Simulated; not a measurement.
Os+, configuration [Xe] 4f14 5d6 6s1.

Method: scalar-relativistic Kohn-Sham, PBE, spin-polarised, spherical densities, finite nucleus; open shells are filled with parallel spins first (spin-orbit coupling, left out, can overturn this in heavy ions); Fermi nuclear charge, rms radius 5.4126 fm; computed with a radial shooting solver on a logarithmic mesh with Libxc functionals.

Energy parts (eV):
total: -469410.16
kinetic: 520062.64
electron-nucleus: -1162604.31
Hartree: 182330.67
exchange-correlation: -9199.15

Orbitals (lengths in bohr, moments of r in powers of bohr; <r^-3> diverges for s and p1/2; r(max) is where P^2 peaks):
| orbital | occ. | eigenvalue (eV) | r(max) | <r^-3> |
|---|---|---|---|---|
| 1s up | 1 | -73853.76 | 0.01103 | - |
| 1s down | 1 | -73853.75 | 0.01103 | - |
| 2s up | 1 | -12869.65 | 0.06340 | - |
| 2s down | 1 | -12869.42 | 0.06340 | - |
| 2p up | 3 | -11210.34 | 0.05219 | 21900 |
| 2p down | 3 | -11210.16 | 0.05219 | 21900 |
| 3s up | 1 | -3000.917 | 0.1788 | - |
| 3s down | 1 | -3000.837 | 0.1788 | - |
| 3p up | 3 | -2513.457 | 0.1774 | 4934 |
| 3p down | 3 | -2513.367 | 0.1774 | 4934 |
| 3d up | 5 | -1968.075 | 0.1444 | 625.9 |
| 3d down | 5 | -1967.916 | 0.1445 | 625.9 |
| 4s up | 1 | -639.4433 | 0.4048 | - |
| 4s down | 1 | -639.2248 | 0.4048 | - |
| 4p up | 3 | -479.4950 | 0.4251 | 1162 |
| 4p down | 3 | -479.2897 | 0.4251 | 1162 |
| 4d up | 5 | -280.6886 | 0.4346 | 127.2 |
| 4d down | 5 | -280.4471 | 0.4346 | 127.3 |
| 5s up | 1 | -100.0974 | 0.9154 | - |
| 5s down | 1 | -98.2791 | 0.9119 | - |
| 4f up | 7 | -59.8888 | 0.4057 | 22.88 |
| 5p up | 3 | -59.7203 | 1.034 | 177.4 |
| 4f down | 7 | -59.4708 | 0.4056 | 23.00 |
| 5p down | 3 | -57.3443 | 1.028 | 182.3 |
| 5d up | 5 | -15.2263 | 1.360 | 9.612 |
| 6s up | 1 | -13.9854 | 2.373 | - |
| 5d down | 1 | -12.2183 | 1.343 | 9.731 |
| 6s down | 0 | -11.5515 | 2.433 | - |

The highest occupied level is 5d down at -12.218 eV. The electron density at the nucleus is 1.789e+06 e/bohr^3 (large components only). For comparison, the ionisation energy in NIST's Atomic Spectra Database is 17 eV (semi-empirical). In exact Kohn-Sham theory the highest level is minus the ionisation energy, but local and semilocal functionals leave it too shallow, through self-interaction and a potential that decays too fast; potentials with the right tail come closer. Spin moment in Bohr magnetons: 5.

The calculation behind this needed 0.28 s (wall time) on one thread (processor not recorded).
